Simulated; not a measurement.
Species: S III. Configuration: [Ne] 3s2 3p2.

All-electron calculation, non-relativistic Kohn-Sham, Tao-Mo meta-GGA, spin-polarised, spherical densities, point nucleus; open shells are filled with parallel spins first; meta-GGA in the generalised Kohn-Sham scheme. Program: a radial shooting solver on a logarithmic mesh with Libxc functionals.

Energy parts (eV):
total: -10796.595
kinetic: 10785.220
electron-nucleus: -25348.575
Hartree: 4441.579
exchange-correlation: -674.819

Orbitals (lengths in bohr, moments of r in powers of bohr; <r^-3> diverges for s and p1/2; r(90%) holds 90 % of the orbital's charge):
orbital,occ.,eigenvalue (eV),<r^-3>,r(90%)
1s up,1,-2431.484,-,0.173
1s down,1,-2431.135,-,0.173
2s up,1,-238.0644,-,0.749
2s down,1,-237.8497,-,0.749
2p up,3,-182.4834,80.27,0.736
2p down,3,-182.0390,80.12,0.736
3s up,1,-40.6918,-,2.35
3s down,1,-37.6883,-,2.37
3p up,2,-29.0365,7.224,2.66
3p down,0,-26.1932,7.144,2.72

The highest occupied level is 3p up at -29.037 eV. The electron density at the nucleus is 2678 e/bohr^3. Virial ratio -V/T = 2.00105. The density falls to 0.001 e/bohr^3 at r = 3.37 bohr. Spin moment in Bohr magnetons: 2. For comparison, the ionisation energy in NIST's Atomic Spectra Database is 34.86 eV (semi-empirical). In exact Kohn-Sham theory the highest level is minus the ionisation energy, but local and semilocal functionals leave it too shallow, through self-interaction and a potential that decays too fast; potentials with the right tail come closer. The spin density at the nucleus is -0.0047 e/bohr^3 (1s -0.1655, 2s 0.2582, 3s -0.0974), a Fermi contact field of -0.244 T.

Cost: the calculation behind this needed 0.11 s on one thread (processor not recorded).
